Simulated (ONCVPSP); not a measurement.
## Pseudopotential generation for Ga (Z = 31): ONCV, PBE, scalar-relativistic.

ONCVPSP 4.0.1 input, shortened (lines: element, Z, core and valence counts, functional; n l f; lmax; l rc ep ncon nbas qcut; lloc lpopt rc5 dvloc0; l nproj debl; icmod fcfact rcfact), PBE, scalar-relativistic:

```
  Ga 31.00    5    3        4      upf
    1    0    2.00
    2    0    2.00
    2    1    6.00
    3    0    2.00
    3    1    6.00
    3    2   10.00
    4    0    1.50
    4    1    1.50
    2
    0    1.45    0.00    4    8    4.80
    1    2.10    0.00    5    8    3.90
    2    1.40    0.00    4    9    9.10
    2    5    1.40    0.00
    0    1    0.90
    1    2    3.10
    2    0    1.80
    3    4.00    1.20
```

(1) Is a potential produced?

Results:

(1) No. ONCVPSP 4.0.1 stopped with "optimize: ERROR ps0norm > uunorm, code will stop": the continuity conditions at rc already need more norm inside rc than the all-electron wave has, so norm conservation cannot be met. It happened in the s channel.

Timing: the ONCVPSP run behind this lasted 0.32 s of wall time on one thread (processor not recorded).
